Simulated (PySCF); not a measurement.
C2H7ISi, SMILES C[SiH](I)C.

The structure is a stationary point at B3LYP-D3(BJ)/def2-SVP. The def2 effective core potentials stand for the cores of I; spin–orbit coupling is left out.

Two levels are set side by side: PBE/def2-TZVP (PySCF) and HF/def2-TZVP (PySCF). Same geometry, gas phase. Differences are taken from unrounded values.

```tsv
quantity	HF	PBE	PBE minus HF
orbital gap (eV)	12.94	5.18	-7.77
highest occupied level (eV)	-9.87	-6.24	3.63
lowest empty level (eV)	3.07	-1.06	-4.13
dipole moment (D)	2.59	2.31	-0.29
mean polarisability (bohr³)	78.1	85.7	7.6
```

PBE's occupied levels lie high since its potential decays too fast outside the molecule; exact exchange lowers them and widens the gap. PBE's more diffuse valence density responds more strongly to a field. Differences between two approximate levels are no errors against the true value.

Rough cost on one machine, each run with all the roots and properties that it gave: HF against PBE about 1/4.
